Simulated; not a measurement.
`BC(F)CO` + `CC(C)(C)Cl` → `BC(C)(C)Cl` + `CC(F)CO`  (formal exchange of groups at a B–C bond)

Program: an electronic-structure code. Geometries: PBE0-D4/def2-TZVP. ΔE: electronic, gas phase. CBS: MP2 limit from def2 TZ/QZ plus the TZ coupled-cluster correction, frozen cores. Functionals use def2-TZVPP. B3LYP here is the variant with VWN-RPA as its local correlation; programs differ in this. Each species was taken in one conformer, which may not be the lowest. Close contacts that the SMILES don't draw, and that count in the energies: O···B 1.75 Å in `BC(F)CO`; Cl···B 2.09 Å in `BC(C)(C)Cl`.

`BC(F)CO`:

```xyz
11

B    -0.771   -0.646    0.639
C     0.775   -0.196    0.582
F     1.179    0.676    1.591
C     0.495    0.569   -0.688
O    -0.970    0.616   -0.555
H    -1.448   -0.359    1.583
H    -1.037   -1.659    0.042
H     1.550   -0.957    0.482
H     0.882    1.588   -0.720
H     0.762    0.020   -1.591
H    -1.418    0.348   -1.363
```

`CC(C)(C)Cl`:

Cartesian coordinates in Å:
```
C -0.762 1.234 0.067
C -0.192 -0.137 -0.237
C 1.214 -0.045 -0.796
C -0.251 -1.046 0.975
Cl -1.239 -0.886 -1.525
H -0.754 1.866 -0.822
H -1.788 1.159 0.430
H -0.156 1.716 0.841
H 1.238 0.578 -1.691
H 1.599 -1.033 -1.050
H 1.874 0.402 -0.046
H 0.369 -0.627 1.774
H 0.123 -2.042 0.735
H -1.273 -1.139 1.345
```

`BC(C)(C)Cl`:

Cartesian coordinates in Å:
```
B -1.100 1.153 -0.345
C -0.110 -0.001 0.008
C 0.506 -0.836 -1.076
C 0.665 0.026 1.292
Cl -1.864 -0.660 0.365
H -1.333 1.988 0.477
H -1.464 1.277 -1.477
H 1.436 -0.345 -1.382
H 0.758 -1.842 -0.732
H -0.142 -0.902 -1.949
H 0.918 -0.977 1.645
H 0.128 0.561 2.074
H 1.602 0.559 1.100
```

`CC(F)CO`:

```xyz
12

C     0.194    1.432    0.480
C    -0.048   -0.052    0.520
F    -1.381   -0.284    0.885
C     0.171   -0.742   -0.805
O    -0.065   -2.124   -0.731
H    -0.042    1.883    1.444
H    -0.426    1.904   -0.286
H     1.243    1.637    0.253
H     0.562   -0.538    1.290
H     1.211   -0.610   -1.112
H    -0.468   -0.263   -1.561
H    -0.952   -2.243   -0.378
```

```csv
level,ΔE (kcal/mol),difference from CCSD(T)/CBS
PBE-D4,-7.1,-1.4
B2PLYP,-6.8,-1.1
PBE,-7.4,-1.7
B3LYP,-7.7,-2.0
HF/def2-TZVPP,-8.1,-2.4
MP2/def2-TZVPP,-5.1,0.6
CCSD(T)/def2-TZVPP,-5.4,0.3
MP2/def2-QZVPP,-5.3,0.4
HF/CBS(def2),-8.2,-2.5
MP2/CBS(def2),-5.5,0.2
CCSD(T)/CBS,-5.7,0
```

Largest T1 diagnostic among the species: 0.011.

In def2-TZVPP, CCSD(T) changes the Hartree–Fock value by +2.7 kcal/mol (the triples alone add −0.1 kcal/mol) and MP2 changes it by +3.0 kcal/mol.

CCSD(T)/CBS has its own doubt, a few kJ/mol and more with outer-core shells, so smaller differences from it don't rank the levels.

Wall-clock times of runs on species here (11 to 14 atoms): PBE-D4/def2-TZVPP single point (4 runs), 2 to 2.9 s each; PBE0-D4/def2-TZVPP single point (4 runs), 2.5 to 3.3 s each; MP2/def2-QZVPP single point (4 runs), 22 to 31 s each; PBE0-D4/def2-TZVP relaxation (4 runs), 17 to 31 s each; PBE0-D4/def2-TZVP vibrational analysis (3 runs), 2.1 to 2.4 min each; CCSD(T)/def2-TZVPP single point (4 runs), 2.4 to 3.4 min each. They ran on 4 threads of various Arm Neoverse and Intel Xeon processors. The hosts were shared, so the times are rough. The program was a development build.
